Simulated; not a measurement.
Species: BiI, charge 0, multiplicity 3. SMILES: [Bi][I]
Geometry: optimised at B3LYP-D3(BJ)/def2-TZVP.

Parts of the frozen-core correlation energy in def2-SVP (hartree). Frozen orbitals: 18; correlated occupied orbitals by spin: 7 and 5; virtual: 27 and 29.

| term | value |
|---|---|
| reference (HF) | -510.27276 |
| MP2 opposite-spin | -0.10446 |
| MP2 same-spin | -0.04010 |
| CCSD correlation | -0.16341 |
| (T) | -0.00401 |
| CCSDT minus CCSD(T) | -0.00063 |
| T1 diagnostic | 0.017 |
| largest doubles amplitude | 0.092 |
| <S^2> of the reference | 2.025 |
